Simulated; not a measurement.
H2P, charge -1, singlet, at a GFN2-xTB geometry (a gas-phase anion).

The input:
Input:
```yaml
crystal:
  periodic: [false, false, false]
  atoms:
    - {symbol: P, position_ang: [-0.00149906, 0.07431072, 0.08210974]}
    - {symbol: H, position_ang: [0.97078349, -0.55479397, -0.60060040]}
    - {symbol: H, position_ang: [-0.94829753, -0.55986685, -0.63104570]}
basis:
  gaussian:
    orbitals: aug-cc-pVDZ
hamiltonian:
  xc: {name: wB97X}
total_charge: -1
```

Task: What does this run give for the number of basis functions, total energy?

Result: 
```json
{
  "number_of_basis_functions": "45",
  "total_energy": "-342.5334 Eh"
}
```
